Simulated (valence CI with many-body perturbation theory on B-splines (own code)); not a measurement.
**Forbidden lines of Cm⁶⁺**

Computed by configuration interaction combined with many-body perturbation theory (CI+MBPT): four valence electrons over a frozen Dirac-Fock core [Rn], a basis of 8 s, 8 p, 9 d, 9 f, 6 g, 3 h, 2 i functions for each j, with the one-electron correlation potential Σ1 (screened to all orders), the two-electron term Σ2, the three-electron term Σ3, Breit, model QED; the open f shell's mean field enters the energy denominators; selected single and double excitations, second order for the rest, scaled by the run's own slope (own B-spline code, finite nucleus).

Against measured spectra of neutral and singly charged lanthanides and actinides this method errs by a few hundred cm⁻¹ within a configuration and by up to about 5,000 between configurations. No measured spectrum was set against this ion. As an estimate, terms of the open shell hold to a few per cent of their energy, and close levels can change places. Core correlation moves these levels by up to 5000 cm⁻¹, and in measured spectra 5 to 20 % of such shifts remained as error; rates that hang on mixing are uncertain with them. Among the levels kept, up to 370 cm⁻¹ of a level comes from second order outside the variational space, and about a tenth of that is noise between levels of different J, which matters for small intervals. Only levels of the ground parity were solved; by the run's estimate the other parity begins above the list, which can be wrong where configurations are misplaced.

Lines 1 to 50 of 120 in falling wavelength, among levels below 53351 cm⁻¹, chosen from the decays that carry over 1 % of a level's rate. Wavelengths and rates use the calculated energies, so an error of 2000 cm⁻¹ moves a line at 47350 Å by 95 % and its rate by three times that or more. Electric multipoles are in the length gauge, E1 and E2 with the static RPA response of the core. Weak lines are less certain than strong ones. Lines between different terms over intervals too small for the method are left out, as are lines whose strength nearly cancels. Where a level lies close to another of its J and parity, the split of strength between their lines is uncertain. Intervals below about 2000 cm⁻¹, as at the head of this list, are uncertain by tens of per cent.

Levels are named by their leading jj configuration (3d3/2^4 stands for four electrons in 3d with j = 3/2), which in mixed levels can hold well under half, so a name can repeat and another be missing. Letters in brackets count levels of one name in rising energy.

| λ vac (Å) | Upper | Lower | Type | A (s⁻¹) | Branch % |
| --- | --- | --- | --- | --- | --- |
| 47410 | (5f5/2^2 5f7/2^2) J=0 [a] | (5f5/2^2 5f7/2^2) J=1 | M1 | 1.27e-01 | 1.1 |
| 47350 | (5f5/2^3 5f7/2) J=3 [a] | (5f5/2^3 5f7/2) J=4 [a] | M1 | 2.00e-01 | 2.2 |
| 32890 | (5f5/2^3 5f7/2) J=2 [a] | (5f5/2^3 5f7/2) J=1 [a] | M1 | 3.88e-01 | 5.7 |
| 31700 | (5f5/2^3 5f7/2) J=8 | (5f5/2^3 5f7/2) J=7 | M1 | 7.17e-01 | 100.0 |
| 29930 | (5f5/2^3 5f7/2) J=3 [b] | (5f5/2^3 5f7/2) J=4 [a] | M1 | 3.74e-01 | 1.9 |
| 28370 | (5f5/2^2 5f7/2^2) J=0 [a] | (5f5/2^3 5f7/2) J=1 [b] | M1 | 1.04e+00 | 8.8 |
| 25400 | (5f5/2^2 5f7/2^2) J=6 [c] | (5f5/2^2 5f7/2^2) J=5 [a] | M1 | 8.78e-01 | 6.0 |
| 25000 | (5f5/2^3 5f7/2) J=7 | (5f5/2^2 5f7/2^2) J=6 [a] | M1 | 2.82e+00 | 100.0 |
| 24280 | (5f5/2^2 5f7/2^2) J=3 [b] | (5f5/2^2 5f7/2^2) J=2 [a] | M1 | 9.12e-01 | 4.5 |
| 24080 | (5f5/2^3 5f7/2) J=1 [b] | (5f5/2^4) J=0 | M1 | 1.67e+00 | 5.8 |
| 23640 | (5f5/2^3 5f7/2) J=2 [b] | (5f5/2^3 5f7/2) J=1 [a] | M1 | 5.92e-01 | 16.3 |
| 22810 | (5f5/2^3 5f7/2) J=1 [a] | (5f5/2^4) J=2 | M1 | 3.02e+00 | 100.0 |
| 21190 | (5f5/2^2 5f7/2^2) J=2 [c] | (5f5/2^3 5f7/2) J=1 [b] | M1 | 1.90e+00 | 4.0 |
| 17960 | (5f5/2^2 5f7/2^2) J=1 | (5f5/2^4) J=0 | M1 | 2.97e+00 | 11.3 |
| 17870 | (5f5/2^2 5f7/2^2) J=5 [a] | (5f5/2^2 5f7/2^2) J=4 [a] | M1 | 5.52e+00 | 30.6 |
| 17660 | (5f5/2^2 5f7/2^2) J=4 [a] | (5f5/2^3 5f7/2) J=3 [b] | M1 | 4.15e+00 | 19.0 |
| 17420 | (5f5/2^2 5f7/2^2) J=6 [a] | (5f5/2^3 5f7/2) J=5 [a] | M1 | 1.13e+01 | 100.0 |
| 17170 | (5f5/2^2 5f7/2^2) J=5 [c] | (5f5/2^2 5f7/2^2) J=4 [b] | M1 | 6.08e+00 | 12.8 |
| 15640 | (5f5/2^2 5f7/2^2) J=2 [c] | (5f5/2^2 5f7/2^2) J=2 [a] | M1 | 5.95e-01 | 1.3 |
| 14750 | (5f5/2^2 5f7/2^2) J=5 [a] | (5f5/2^3 5f7/2) J=5 [b] | M1 | 1.62e+00 | 9.0 |
| 14510 | (5f5/2^2 5f7/2^2) J=4 [a] | (5f5/2^3 5f7/2) J=3 [a] | M1 | 6.16e+00 | 28.2 |
| 13470 | (5f5/2^3 5f7/2) J=2 [a] | (5f5/2^4) J=2 | M1 | 6.46e+00 | 94.2 |
| 13400 | (5f5/2^3 5f7/2) J=3 [a] | (5f5/2^4) J=2 | M1 | 5.87e+00 | 63.0 |
| 13350 | (5f5/2^3 5f7/2) J=5 [a] | (5f5/2^4) J=4 | M1 | 2.17e+01 | 100.0 |
| 12790 | (5f5/2^3 5f7/2) J=5 [b] | (5f5/2^3 5f7/2) J=4 [a] | M1 | 8.96e+00 | 50.3 |
| 12770 | (5f5/2^2 5f7/2^2) J=8 [b] | (5f5/2^2 5f7/2^2) J=8 [a] | M1 | 9.61e-01 | 4.3 |
| 12340 | (5f5/2^2 5f7/2^2) J=9 | (5f5/2^2 5f7/2^2) J=8 [a] | M1 | 6.78e+00 | 24.1 |
| 12310 | (5f5/2^2 5f7/2^2) J=8 [a] | (5f5/2^3 5f7/2) J=8 | M1 | 1.42e+01 | 58.1 |
| 12310 | (5f5/2^2 5f7/2^2) J=4 [c] | (5f5/2^2 5f7/2^2) J=4 [a] | M1 | 3.26e-01 | 1.2 |
| 11650 | (5f5/2^3 5f7/2) J=4 [a] | (5f5/2^3 5f7/2) J=5 [a] | M1 | 2.72e+00 | 8.4 |
| 11610 | (5f5/2^3 5f7/2) J=2 [b] | (5f5/2^4) J=2 | M1 | 2.99e+00 | 82.6 |
| 11560 | (5f5/2^2 5f7/2^2) J=5 [b] | (5f5/2^2 5f7/2^2) J=6 [b] | M1 | 9.93e-01 | 2.4 |
| 11510 | (5f5/2^3 5f7/2) J=3 [b] | (5f5/2^4) J=2 | M1 | 1.51e+01 | 78.0 |
| 11360 | (5f5/2^2 5f7/2^2) J=3 [b] | (5f5/2^2 5f7/2^2) J=4 [a] | M1 | 2.90e+00 | 14.5 |
| 11230 | (5f5/2^2 5f7/2^2) J=7 [a] | (5f5/2^3 5f7/2) J=7 | M1 | 1.09e+01 | 27.0 |
| 11110 | (5f5/2^2 5f7/2^2) J=4 [a] | (5f5/2^3 5f7/2) J=4 [a] | M1 | 5.29e+00 | 24.3 |
| 11000 | (5f5/2^2 5f7/2^2) J=5 [b] | (5f5/2^3 5f7/2) J=5 [b] | M1 | 8.77e+00 | 21.3 |
| 10740 | (5f5/2^2 5f7/2^2) J=4 [c] | (5f5/2^3 5f7/2) J=5 [b] | M1 | 4.66e+00 | 16.6 |
| 10590 | (5f5/2^2 5f7/2^2) J=4 [b] | (5f5/2^3 5f7/2) J=3 [b] | M1 | 1.85e+01 | 23.3 |
| 9802 | (5f5/2^2 5f7/2^2) J=8 [b] | (5f5/2^2 5f7/2^2) J=7 [a] | M1 | 1.29e+01 | 57.8 |
| 9662 | (5f5/2^2 5f7/2^2) J=2 [a] | (5f5/2^3 5f7/2) J=3 [b] | M1 | 6.59e+00 | 11.2 |
| 9590 | (5f5/2^2 5f7/2^2) J=2 [a] | (5f5/2^3 5f7/2) J=2 [b] | M1 | 1.22e+01 | 20.7 |
| 9379 | (5f5/2^3 5f7/2) J=5 [b] | (5f5/2^2 5f7/2^2) J=6 [a] | M1 | 2.14e+00 | 12.0 |
| 9373 | (5f5/2^2 5f7/2^2) J=4 [b] | (5f5/2^3 5f7/2) J=3 [a] | M1 | 5.83e+00 | 7.3 |
| 9331 | (5f5/2^2 5f7/2^2) J=6 [c] | (5f5/2^3 5f7/2) J=5 [b] | M1 | 9.32e+00 | 63.3 |
| 9327 | (5f5/2^4) J=2 | (5f5/2^4) J=4 | E2 | 3.59e-04 | 100.0 |
| 9272 | (5f5/2^2 5f7/2^2) J=5 [c] | (5f5/2^3 5f7/2) J=5 [b] | M1 | 6.12e+00 | 12.8 |
| 9004 | (5f5/2^2 5f7/2^2) J=6 [b] | (5f5/2^2 5f7/2^2) J=6 [a] | M1 | 7.60e+00 | 12.7 |
| 8927 | (5f5/2^2 5f7/2^2) J=3 [a] | (5f5/2^3 5f7/2) J=2 [b] | M1 | 2.86e+00 | 5.0 |
| 8867 | (5f5/2^2 5f7/2^2) J=8 [a] | (5f5/2^3 5f7/2) J=7 | M1 | 1.01e+01 | 41.3 |

The calculation behind this took 9.4 min of wall time on one thread of Intel Xeon at 2.3 GHz. The host was shared, so the time is rough.
